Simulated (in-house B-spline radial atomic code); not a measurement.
A radial electron density 4πr²n(r) was computed for an atom or ion in its tabulated ground configuration with a B-spline radial code for spherical atoms; method: Dirac-Kohn-Sham relativistic LDA, spherical fractional occupations. Columns: r (bohr), 4πr²n(r) (electrons per bohr), bar.

```
0.000316    4.142 #
0.000378    5.414 #
0.000454    7.086 ##
0.000544    9.199 ##
0.000652    11.89 ###
0.000781    15.28 ####
0.000936    19.53 #####
 0.00112    24.77 ######
 0.00134    31.18 ########
 0.00161    39.12 ##########
 0.00193    48.46 ############
 0.00232     59.5 ###############
 0.00278    71.78 ##################
 0.00333    85.15 ######################
 0.00399    99.08 #########################
 0.00478    112.7 #############################
 0.00573    124.7 ################################
 0.00687    133.9 ##################################
 0.00823    138.9 ###################################
 0.00986      139 ####################################
  0.0118    134.8 ##################################
  0.0142    128.1 #################################
   0.017      123 ###############################
  0.0204    123.4 ################################
  0.0244    132.1 ##################################
  0.0292    147.8 ######################################
  0.0351    164.6 ##########################################
   0.042    172.1 ############################################
  0.0504    164.6 ##########################################
  0.0604    145.9 #####################################
  0.0724    130.7 #################################
  0.0867    132.4 ##################################
   0.104    147.7 ######################################
   0.125    153.8 #######################################
   0.149    132.6 ##################################
   0.179    90.35 #######################
   0.215    55.28 ##############
   0.257    40.33 ##########
   0.308    32.46 ########
   0.369    20.49 #####
   0.443    8.214 ##
   0.531    1.933 
   0.636   0.2472 
   0.762  0.01542 
   0.914 0.0004067 
     1.1  3.6e-06
```

Q: Which atom or ion is it?
A. Pa56+
B. Th57+
C. Ac57+
D. Pa57+

A: D. The area under the curve, ∫4πr²n dr = ∫r·4πr²n d(ln r) on this logarithmic grid, is 34 electrons, which only this option has. The configuration is [Ar] 3d10 4s2 4p4.

Run time: the calculation behind this took 0.56 s (wall time) on one thread (processor not recorded).
